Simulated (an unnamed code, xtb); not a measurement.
PBE against PBE0 for C3H9Si (SMILES [CH2][SiH](C)C), multiplicity 2. Each level is taken at its own relaxed geometries (xtb for GFN2-xTB; the unnamed code for the rest; where no basis is named, def2-TZVP; DFT functionals carry a dispersion term only where D3 is named).

The structure compared is the lowest at PBE0 among those that both levels reach and that pass the checks made (modes over 15 cm⁻¹, clear bonding, no singlet with degenerate open orbitals and, where defined, T1 under 0.022 for singlets or 0.03 for open shells and <S²> within 0.1 of the pure value). Its geometry at PBE0:

```xyz
13

C     -0.0985     1.8624     0.3094
Si    -0.0585     0.1754    -0.4405
C     -1.4823    -0.8566     0.2064
C      1.5922    -0.6452    -0.1053
H     -1.0196     2.3500     0.6169
H      0.7908     2.4737     0.4356
H     -0.2179     0.3043    -1.9242
H     -1.4973    -1.8402    -0.2700
H     -2.4405    -0.3721     0.0022
H     -1.4023    -1.0042     1.2864
H      2.4156    -0.0384    -0.4905
H      1.6447    -1.6243    -0.5884
H      1.7505    -0.7872     0.9668
```
Charge 0, spin multiplicity 2.

| quantity | GFN2-xTB | PBE | PBE0 | PBE − PBE0 |
|---|---|---|---|---|
| CC(C)[SiH2] (C1) above [CH2][SiH](C)C (Cs) (kcal/mol) | -22.9 | 9.9 | 11.3 | -1.5 |
| Cs saddle (mode on H atoms) above the Cs minimum (kcal/mol) | - | 0.2 | 0.2 | 0.0 |
| mean C–H bond (Å) | 1.083 | 1.098 | 1.091 | +0.007 |
| mean C–Si bond (Å) | 1.886 | 1.874 | 1.865 | +0.010 |
| mean Si–H bond (Å) | 1.480 | 1.509 | 1.498 | +0.011 |
| highest mode (cm⁻¹) | 3135 | 3143 | 3227 | -84 |
| harmonic zero-point energy (kcal/mol) | 65.18 | 63.98 | 65.84 | -1.86 |

A dash: that level gave no like point that passes the checks.

Energy differences are electronic, without zero-point terms. The ab initio and DFT runs are unrestricted. Only some starts were tried; other isomers or loose complexes may lie lower. Modes are matched by rank, not by symmetry. 

PBE0 is itself an approximate functional, so these are differences between two approximations. Differences are taken before rounding.
Like structures have the same bonds, angles within 12° and torsions within 30°; open shells and d-metal species must also agree within 0.045 Å and 12 % in the top mode, and such a diatomic may not be both longer by over 0.015 Å and stiffer by over 3 % at one level, to screen out the grossest mismatches of electronic state.
GFN2-xTB: This xTB method has no spin polarisation; the multiplicity only sets the occupations.
Bonds are judged by distance (1.2 times the sum of covalent radii, 1.32 for bridging hydrogen, 1.5 where pieces are held stiffly; atoms across a flat four-ring of two O, N, S or halogen bridges, and doubly bridged s-block atoms, are not joined).
